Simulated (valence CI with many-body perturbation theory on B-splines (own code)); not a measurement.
Results of a calculation; reference values are marked as such.
# No86+: what each term of the Hamiltonian does

Level of theory: valence CI with perturbative core correlation (CI+MBPT): six valence electrons over a frozen Dirac-Fock core [Ne], a basis of 9 s, 9 p, 8 d, 6 f, 3 g, 1 h functions for each j, with the one-electron correlation potential Σ1 (screened to all orders), the two-electron term Σ2, the three-electron term Σ3, Breit, model QED; selected single and double excitations, second order for the rest, scaled by the run's own slope (own B-spline code, finite nucleus).

The last digits are not significant, and no measured levels were compared; by estimate large intervals hold to a few tenths of a per cent, small ones and those within an open d or f shell to about a per cent. Among the levels kept, up to 1400 cm⁻¹ of a level comes from second order outside the variational space, and about a tenth of that is noise between levels of different J, which matters for small intervals.

Each rung adds one term. CI alone is the Dirac-Coulomb CI over the frozen core; QED comes last and gives the full result, which names the levels. Energies are above (3s^2 3p1/2^2 3p3/2^2) J=2 on the same rung, in × 10³ cm⁻¹.

Levels are named by their leading jj configuration (3d3/2^4 stands for four electrons in 3d with j = 3/2), which in mixed levels can hold well under half, so a name can repeat and another be missing.

```tsv
Level	CI alone	+ Σ1	+ Σ2	+ Σ3	+ Breit	Full
(3s^2 3p1/2^2 3p3/2^2) J=0	231.46	231.47	231.18	230.70	244.19	244.11
(3s^2 3p1/2^2 3p3/2 3d3/2) J=2	2931.2	2928.2	2924.4	2921.1	2920.0	2887.4
(3s^2 3p1/2^2 3p3/2 3d3/2) J=3	3050.9	3048.0	3044.3	3040.6	3027.6	2995.1
(3s^2 3p1/2^2 3p3/2 3d3/2) J=1	3041.7	3038.8	3034.5	3031.0	3033.1	3000.6
(3s^2 3p1/2^2 3p3/2 3d3/2) J=0	3030.7	3027.7	3024.3	3021.1	3037.4	3004.8
(3s^2 3p1/2^2 3p3/2 3d5/2) J=4	5866.8	5866.7	5863.6	5859.8	5790.9	5764.9
(3s^2 3p1/2^2 3p3/2 3d5/2) J=2	5973.6	5973.4	5968.8	5964.3	5905.6	5879.5
(3s^2 3p1/2^2 3d3/2^2) J=2	5989.4	5983.5	5976.0	5968.9	5967.4	5902.4
(3s^2 3p1/2^2 3p3/2 3d5/2) J=3	6187.8	6187.6	6181.1	6175.1	6110.7	6084.6
(3s^2 3p1/2^2 3d3/2^2) J=0	6284.8	6278.9	6272.0	6264.2	6287.6	6222.6
(3s^2 3p1/2^2 3p3/2 3d5/2) J=1	6317.5	6317.4	6311.8	6305.3	6259.1	6233.0
(3s^2 3p1/2^2 3d3/2 3d5/2) J=3	8995.7	8992.6	8983.9	8975.6	8912.5	8853.9
(3s^2 3p1/2^2 3d3/2 3d5/2) J=2	9123.3	9120.2	9111.5	9103.0	9044.0	8985.3
(3s^2 3p1/2^2 3d3/2 3d5/2) J=4	9189.8	9186.8	9178.3	9169.4	9086.0	9027.3
(3s^2 3p1/2^2 3d3/2 3d5/2) J=1	9178.6	9175.5	9166.5	9157.9	9120.3	9061.7
(3s^2 3p1/2^2 3d5/2^2) J=4	12105	12105	12095	12085	11956	11904
(3s^2 3p1/2^2 3d5/2^2) J=2	12210	12210	12200	12190	12081	12029
(3s^2 3p1/2^2 3d5/2^2) J=0	12497	12496	12488	12478	12395	12343
(3s^2 3p1/2 3p3/2^3) J=1	14292	14296	14301	14300	14150	14152
```

Q: How does the ionisation energy move along the ladder, and which term matters most?

A: CI alone 12816, + Σ1 12817, + Σ2 12818, + Σ3 12817, + Breit 12802, + QED 12799 eV. The largest step is Breit, -14 eV. NIST lists 12800 ± 240 eV (theoretical).

Timing: the calculation behind this took 6.2 min on one thread of Intel Xeon at 2.3 GHz. The host was shared with other jobs, which can slow a run.
